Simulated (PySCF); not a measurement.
Gas-phase equilibrium of 1 mol NF3, 1.4 mol H2O at 1800 K and 0.00133 bar, among 26 species (NH, O2, F2, N2, O, NO, F, HO2, HOF, H2O, H, FO, H2O2, O3, HF, H2, N2H2, NH2OH, N, N2O, NH3, F2O, NO2, NF3, NH2, OH). Only gases are allowed; each row takes one source of thermochemistry for all species, and Cantera finds the minimum.

Computed with PySCF and rigid-rotor harmonic-oscillator thermochemistry at 1 bar. The comparison is the NASA 1993 polynomial table, which mixes measured and estimated data. † marks an energy on the PBE0/def2-TZVP geometry and frequencies. MP2 and CCSD(T) freeze the core. Open shells (unrestricted) among the columns below: O2 (multiplicity 3), O (multiplicity 3, electronic degeneracy 9), NO (multiplicity 2, electronic degeneracy 4), F (multiplicity 2, electronic degeneracy 6), OH (multiplicity 2, electronic degeneracy 4); the rest are closed-shell singlets. Spin-orbit splitting is ignored; it lowers the true energy and changes the entropy of O, NO, F, OH. MP2 isn't extrapolated to the basis-set limit. CCSD(T) isn't extrapolated to the basis-set limit. The harmonic model lacks anharmonicity and excited electronic states, which grow with temperature; levels with a mode under 35 cm⁻¹ are left out. The table's entry may be an old estimate for OH (not checked at source).

Molecules larger than those listed are left out. Also missing: (HF)n, which can matter at low temperature or high pressure. Table species left out: FO2, HNO, HNO2, HNO3, H2F2, H3F3, H4F4, NF, NF2, NO3, N2H4.

With table thermochemistry: HF 0.67, O2 0.17, N2 0.12, F 0.048, O 0.0014, NO 0.0014, OH 4.1e-6.

How far does the composition move with the other sources (CCSD(T)/def2-SVP†, MP2/def2-SVP†, PBE/def2-TZVP†, PBE0/def2-QZVP†, r2SCAN/def2-TZVP†, ωB97M-V/def2-TZVP†)?


```csv
thermochemistry,x HF,x O2,x N2,x F,x O,x NO,x OH
table,0.67,0.17,0.12,0.048,0.0014,0.0014,4.1e-6
CCSD(T)/def2-SVP†,0.66,0.16,0.12,0.047,0.0080,0.0018,4.6e-5
MP2/def2-SVP†,0.67,0.17,0.12,0.048,0.0017,0.00067,3.6e-6
PBE/def2-TZVP†,0.67,0.17,0.12,0.048,6.0e-5,0.0016,4.7e-7
PBE0/def2-QZVP†,0.67,0.17,0.12,0.048,0.00088,0.0017,7.2e-6
r2SCAN/def2-TZVP†,0.67,0.17,0.12,0.048,0.00041,0.0012,6.0e-6
ωB97M-V/def2-TZVP†,0.67,0.17,0.12,0.048,0.0010,0.0014,7.5e-6
```
The most sensitive of these is O: it spans a factor of 10^2.1 over these rows; at this temperature one factor of ten is RT ln 10 = 34 kJ/mol.
